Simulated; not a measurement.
BeMe(C6F5) (C7H3BeF5), relaxed as a singlet with RKS r2SCAN-D4/def2-SVP, starting from the GFN2-xTB geometry. Force threshold 0.03 eV/Å.

Start:

```xyz
16

Be   -0.827   -0.290    1.609
C    -1.657   -0.563    3.082
H    -1.682    0.298    3.750
H    -1.249   -1.369    3.693
H    -2.707   -0.833    2.956
C    -0.024   -0.011    0.105
C     0.105    1.256   -0.450
F    -0.402    2.300    0.228
C     0.730    1.500   -1.668
F     0.826    2.741   -2.156
C     1.259    0.430   -2.382
F     1.862    0.636   -3.554
C     1.155   -0.858   -1.866
F     1.662   -1.893   -2.547
C     0.521   -1.047   -0.643
F     0.428   -2.296   -0.156
```

```json
{"step": "1", "energy (eV)": "-21266.0816", "largest force component (eV/Å)": "0.902", "SCF passes": "20"}
{"step": "2", "energy (eV)": "-21266.1491", "largest force component (eV/Å)": "0.324", "SCF passes": "20"}
{"step": "3", "energy (eV)": "-21266.1560", "largest force component (eV/Å)": "0.042", "SCF passes": "21"}
{"step": "4", "energy (eV)": "-21266.1561", "largest force component (eV/Å)": "0.012", "SCF passes": "21"}
```

Force components are those of the run's own axes.

End:

```xyz
16

Be   -0.841   -0.287    1.597
C    -1.632   -0.554    3.037
H    -1.628    0.337    3.692
H    -1.177   -1.372    3.625
H    -2.693   -0.828    2.893
C    -0.050   -0.018    0.124
C     0.081    1.260   -0.424
F    -0.423    2.316    0.232
C     0.717    1.506   -1.641
F     0.822    2.736   -2.134
C     1.250    0.425   -2.350
F     1.858    0.632   -3.509
C     1.146   -0.874   -1.842
F     1.657   -1.894   -2.524
C     0.500   -1.064   -0.620
F     0.414   -2.321   -0.158
```

By distances, no bond broke or formed. The bond that changes most is Be1–C2, from 1.71 to 1.67 Å (atoms count from 1).

No frequencies were taken in this run, so the end may be a saddle point.

It took 31 s on 6 threads of AMD EPYC on a shared host.
